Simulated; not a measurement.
Cs I, configuration [Kr] 4d10 5s2 5p5.5 6s1 6p0.5 (fractional occupations, a model configuration). Method: Dirac Kohn-Sham, SOGGA, spin-unpolarised, spherical densities, finite nucleus; open shells fill j = l - 1/2 first; Fermi nuclear charge, rms radius 4.8041 fm; computed with a radial shooting solver on a logarithmic mesh with Libxc functionals.

Unscreened Slater integrals over Kohn-Sham orbitals (hartree). Large and small components are both included. Empty in this configuration: 6p3/2.

integral,value
"F0(6p1/2,6p1/2)",0.13107
"F0(6p1/2,6s1/2)",0.14629
"G1(6p1/2,6s1/2)",0.090332
"F0(6p1/2,5p3/2)",0.16703
"G2(6p1/2,5p3/2)",0.0067775
"F0(6p1/2,5p1/2)",0.16748
"G0(6p1/2,5p1/2)",0.0051134
"F0(6p1/2,6p3/2)",0.12870
"G2(6p1/2,6p3/2)",0.069801
"F0(6s1/2,6s1/2)",0.17126
"F0(6s1/2,5p3/2)",0.21477
"G1(6s1/2,5p3/2)",0.015608
"F0(6s1/2,5p1/2)",0.21566
"G1(6s1/2,5p1/2)",0.013520
"F0(6s1/2,6p3/2)",0.14270
"G1(6s1/2,6p3/2)",0.083981
"F0(5p3/2,5p3/2)",0.43474
"F2(5p3/2,5p3/2)",0.23351
"F0(5p3/2,5p1/2)",0.44414
"G2(5p3/2,5p1/2)",0.23737
"F0(5p3/2,6p3/2)",0.16147
"F2(5p3/2,6p3/2)",0.029074
"G0(5p3/2,6p3/2)",0.0050794
"G2(5p3/2,6p3/2)",0.0066054
"F0(5p1/2,5p1/2)",0.45436
"F0(5p1/2,6p3/2)",0.16190
"G2(5p1/2,6p3/2)",0.0066298
"F0(6p3/2,6p3/2)",0.12649
"F2(6p3/2,6p3/2)",0.068872

Cost: the run behind this took 0.2 s on one thread (processor not recorded).
